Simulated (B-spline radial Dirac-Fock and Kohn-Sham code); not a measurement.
# Magnetic form factor of the 4d shell of Ds⁷¹⁺

System: the Ds⁷¹⁺ ion, [Kr] 4d3 (predicted ground configuration).

The computed values come from a radial atomic solver: Dirac-Fock densities. ⟨j_K⟩ is the integral of the 4d radial density with the spherical Bessel function j_K(4πsr), s = sin θ/λ.

```
s (Å⁻¹)    ⟨j0⟩    ⟨j2⟩    ⟨j4⟩
      0  1.0000  0.0000  0.0000
   0.05  0.9988  0.0005  0.0000
    0.1  0.9952  0.0019  0.0000
   0.15  0.9892  0.0043  0.0000
    0.2  0.9809  0.0076  0.0000
   0.25  0.9703  0.0118  0.0000
    0.3  0.9574  0.0169  0.0001
   0.35  0.9425  0.0228  0.0002
    0.4  0.9254  0.0294  0.0003
   0.45  0.9064  0.0367  0.0005
    0.5  0.8856  0.0447  0.0008
    0.6  0.8390  0.0623  0.0015
    0.7  0.7867  0.0815  0.0027
    0.8  0.7298  0.1018  0.0045
    0.9  0.6697  0.1224  0.0069
      1  0.6075  0.1427  0.0101
    1.1  0.5445  0.1621  0.0140
    1.2  0.4819  0.1801  0.0188
    1.4  0.3621  0.2096  0.0307
    1.6  0.2551  0.2285  0.0454
```

Radial moments of the shell: ⟨r²⟩ = 0.06541, ⟨r⁴⟩ = 0.006234, ⟨r⁶⟩ = 0.0007714 in powers of bohr.
